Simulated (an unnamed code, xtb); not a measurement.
Relative energy of two structures of CLiMgN

Structure X is a singlet given by its coordinates and structure Y is a singlet given by its coordinates. Both are isolated molecules in the gas phase, relaxed with PBE0-D4/def2-TZVP.

X (Å):

```xyz
4

C    -2.9917   -0.5629    0.2548
Li   -3.3928   -1.6788   -1.3797
Mg   -0.6221   -1.9197   -1.5590
N    -1.8883   -0.8165   -0.0440
```

Close contacts (Å): C1–Li2 2.02, C1–N4 1.17, Li2–Mg3 2.79, Li2–N4 2.19, Mg3–N4 2.26.

Y (Å):

```xyz
4

C     0.6223    1.2825    0.6266
Li   -0.9260    0.0225   -0.5912
Mg    1.0618   -1.0668    1.1717
N    -0.2080    1.6664   -0.1043
```

Close contacts (Å): C1–Mg3 2.45, C1–N4 1.17, Li2–Mg3 2.87, Li2–N4 1.86.

Estimate which is lower in electronic energy at CCSD(T)/def2-TZVPP, and by roughly how much.

The CCSD(T)/def2-TZVPP calculation puts structure Y lower, by 0.067 eV.

The same difference at several levels:

| level | geometry | E(Y) − E(X) (eV) | departure from the last row (eV) | job, with rough time for the two |
| --- | --- | --- | --- | --- |
| PBE0-D4/def2-TZVP | PBE0-D4/def2-TZVP | −0.098 | −0.031 | optimisation, 97 s |
| HF/def2-TZVPP | PBE0-D4/def2-TZVP | −0.049 | +0.018 | part of the CCSD(T) run |
| MP2/def2-TZVPP | PBE0-D4/def2-TZVP | −0.085 | −0.017 | part of the CCSD(T) run |
| CCSD(T)/def2-TZVPP | PBE0-D4/def2-TZVP | −0.067 |  | single point, 50 s |

None of the levels shown reverses the order. The largest departure from CCSD(T)/def2-TZVPP is that of PBE0-D4/def2-TZVP, 0.031 eV. Levels run at GFN2-xTB geometries aren't shown.

With harmonic frequencies from PBE0-D4/def2-TZVP (ideal gas, rigid rotor, one conformer each, 298.15 K, 1 atm): the zero-point term adds +0.006 eV; ΔH is −0.063 and ΔG −0.060 eV.

The correlated steps freeze 3 core orbitals; the last core shell of Li and Mg is correlated, in a basis made for valence electrons. Codes used: unnamed code; the last row on 1 thread of Intel(R) Xeon(R) Processor @ 2.50GHz (Skylake/Cascade Lake) on a shared host.

Run times: on one thread of Intel Xeon at 2.5 GHz (Skylake/Cascade Lake). The machines were shared, so the times are rough. The unnamed code was a development build.
